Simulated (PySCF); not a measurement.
Species: C₄H₈BF.
SMILES: `CB(C)/C=C\F`

Computed with PBE0-D3(BJ)/def2-SVP geometry optimisation, gas phase in PySCF 2.14.0.

Take the most abundant isotopes and a rigid rotor. 

Q: What are A, B and C (MHz)?

A: Ia = 81.21, Ib = 226.84, Ic = 301.86 u·Å²; 505379 MHz·u·Å²/I gives A = 6223, B = 2228, C = 1674 MHz.

Q: What kind of rotor is it?

A: An asymmetric top. Ray's parameter κ = (2B − A − C)/(A − C) = -0.757; −1 is the prolate and +1 the oblate limit.

Q: What does the inertial defect say?

A: Not planar: Δ = Ic − Ia − Ib = -6.20 u·Å². For a rigid frame Δ = −2 Σ m c², so Σ m c² = 3.10 u·Å² lies off the ab plane: 3.08 from hydrogen and 0.02 from heavier atoms. The atom farthest from that plane is 0.88 Å away.

Q: Give the other two planar moments, Paa and Pbb, and the rms extents of the mass along the axes.

A: Paa = Σ m a² = (Ib + Ic − Ia)/2 = 223.74 and Pbb = Σ m b² = (Ia + Ic − Ib)/2 = 78.11 u·Å². With the mass M = 86.07 u, the rms extents √(P/M) along a, b and c are 1.61, 0.95, 0.19 Å.

Q: List the rotational levels J(Ka,Kc) to J = 2 (cm⁻¹).

A: Above 0(0,0):
J = 1: 1(0,1) 0.1302, 1(1,1) 0.2634, 1(1,0) 0.2819
J = 2: 2(0,2) 0.3887, 2(1,2) 0.5053, 2(1,1) 0.5607, 2(2,1) 0.9605, 2(2,0) 0.9623
The levels of one J sum to (2J + 1)J(J + 1)(A + B + C)/3.

Q: Predict some low-J microwave lines.

A: The dipole components are |μa| = 0.28 D, |μb| = 1.24 D, |μc| = 0.02 D. Intensities carry the squares of the components, which stand as 0.05 : 1.00 : 0.00 (a : b : c). Some lines, for components of 0.1 D or more:

```json
{"type": "a", "branch": "Q", "J(Ka,Kc)": "1(1,0) ← 1(1,1)", "MHz": "554", "lower level (cm⁻¹)": "0.263"}
{"type": "a", "branch": "Q", "J(Ka,Kc)": "3(1,2) ← 3(1,3)", "MHz": "3319", "lower level (cm⁻¹)": "0.867"}
{"type": "b", "branch": "R", "J(Ka,Kc)": "2(0,2) ← 1(1,1)", "MHz": "3755", "lower level (cm⁻¹)": "0.263"}
{"type": "b", "branch": "Q", "J(Ka,Kc)": "2(1,1) ← 2(0,2)", "MHz": "5156", "lower level (cm⁻¹)": "0.389"}
{"type": "b", "branch": "Q", "J(Ka,Kc)": "3(1,2) ← 3(0,3)", "MHz": "6163", "lower level (cm⁻¹)": "0.772"}
{"type": "b", "branch": "R", "J(Ka,Kc)": "3(0,3) ← 2(1,2)", "MHz": "8000", "lower level (cm⁻¹)": "0.505"}
{"type": "b", "branch": "R", "J(Ka,Kc)": "2(1,2) ← 1(0,1)", "MHz": "11246", "lower level (cm⁻¹)": "0.130"}
{"type": "b", "branch": "Q", "J(Ka,Kc)": "3(2,1) ← 3(1,2)", "MHz": "11455", "lower level (cm⁻¹)": "0.978"}
{"type": "a", "branch": "R", "J(Ka,Kc)": "3(0,3) ← 2(0,2)", "MHz": "11495", "lower level (cm⁻¹)": "0.389"}
{"type": "a", "branch": "R", "J(Ka,Kc)": "3(2,2) ← 2(2,1)", "MHz": "11706", "lower level (cm⁻¹)": "0.960"}
{"type": "a", "branch": "R", "J(Ka,Kc)": "3(2,1) ← 2(2,0)", "MHz": "11918", "lower level (cm⁻¹)": "0.962"}
{"type": "b", "branch": "Q", "J(Ka,Kc)": "2(2,0) ← 2(1,1)", "MHz": "12039", "lower level (cm⁻¹)": "0.561"}
{"type": "b", "branch": "Q", "J(Ka,Kc)": "2(2,1) ← 2(1,2)", "MHz": "13646", "lower level (cm⁻¹)": "0.505"}
{"type": "b", "branch": "R", "J(Ka,Kc)": "3(1,3) ← 2(0,2)", "MHz": "14339", "lower level (cm⁻¹)": "0.389"}
{"type": "b", "branch": "Q", "J(Ka,Kc)": "3(2,2) ← 3(1,3)", "MHz": "14509", "lower level (cm⁻¹)": "0.867"}
{"type": "b", "branch": "R", "J(Ka,Kc)": "2(2,1) ← 1(1,0)", "MHz": "20343", "lower level (cm⁻¹)": "0.282"}
{"type": "b", "branch": "Q", "J(Ka,Kc)": "3(3,0) ← 3(2,1)", "MHz": "21130", "lower level (cm⁻¹)": "1.360"}
{"type": "b", "branch": "R", "J(Ka,Kc)": "3(2,2) ← 2(1,1)", "MHz": "23692", "lower level (cm⁻¹)": "0.561"}
{"type": "b", "branch": "R", "J(Ka,Kc)": "3(2,1) ← 2(1,2)", "MHz": "25618", "lower level (cm⁻¹)": "0.505"}
{"type": "b", "branch": "R", "J(Ka,Kc)": "3(3,1) ← 2(2,0)", "MHz": "33045", "lower level (cm⁻¹)": "0.962"}
```

No frequency check. Zero-point vibration and centrifugal distortion are left out. A rigid rotor knows nothing of internal rotation, which can split or shift real lines. Quadrupole hyperfine structure (11B) is left out.

Shape of the structure used: `[CH3:1][B:2]([CH3:3])/[CH:4]=[CH:5]\[F:6]`: C1–B2–C4–C5 -2°.

Timing: the PBE0-D3(BJ)/def2-SVP geometry optimisation behind this (14 atoms in its input) took 82 s of wall time on one thread of Arm Neoverse N1, with a peak memory of 0.49 GiB. The host was shared, so the time is rough.
